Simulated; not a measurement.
Isoelectronic series with 47 electrons, all held in the configuration [Kr] 4d10 5s1, which need not be the ground one along the series. All-electron calculation, scalar-relativistic Kohn-Sham, BLYP, spin-polarised, spherical densities, finite nucleus; open shells are filled with parallel spins first (spin-orbit coupling, left out, can overturn this in heavy ions); Fermi nuclear charge, rms radius of each element as measured or else 0.836 A^(1/3) + 0.57 fm. Program: a radial shooting solver on a logarithmic mesh with Libxc functionals. Total energies (hartree) and orbital eigenvalues (eV):

ion,E (hartree),5s up,4d down,4d up,4p down
Ag,-5316.51296,-4.6768,-7.2100,-7.3729,-58.3964
Te5+,-6789.42376,-65.8295,-98.4423,-98.7506,-171.7347
La10+,-8468.2700,-162.7720,-242.8961,-243.3072,-340.1230
Sm15+,-10358.4220,-291.9704,-434.0744,-434.5822,-556.9492
Ho20+,-12467.0317,-452.9931,-670.3094,-670.9132,-820.9940
Hf25+,-14802.7128,-646.2364,-950.9917,-951.6930,-1132.200
Pb35+,-20198.8650,-1133.169,-1645.112,-1646.018,-1898.057
Fr40+,-23286.2320,-1429.646,-2058.696,-2059.713,-2354.308
U45+,-26656.0316,-1763.989,-2516.896,-2518.029,-2860.811
Bk50+,-30331.3624,-2138.761,-3019.987,-3021.244,-3418.783
No55+,-34337.8085,-2557.010,-3568.309,-3569.700,-4029.612
Bh60+,-38710.0061,-3022.709,-4162.230,-4163.767,-4694.831
Cn65+,-43490.2747,-3540.786,-4802.157,-4803.855,-5416.144
Ts70+,-48735.7436,-4117.696,-5488.515,-5490.392,-6195.413

Estimate the row of Ir30+.

Answer. E (hartree) -17375.8954; 5s up -872.5562; 4d down -1275.922; 4d up -1276.724; 4p down -1490.988.

Run times: 15 timed runs behind this took 0.21 to 3.3 s of wall time each (median 0.22 s), on one thread of Arm Neoverse V2. The hosts were shared with other jobs, which can slow a run.
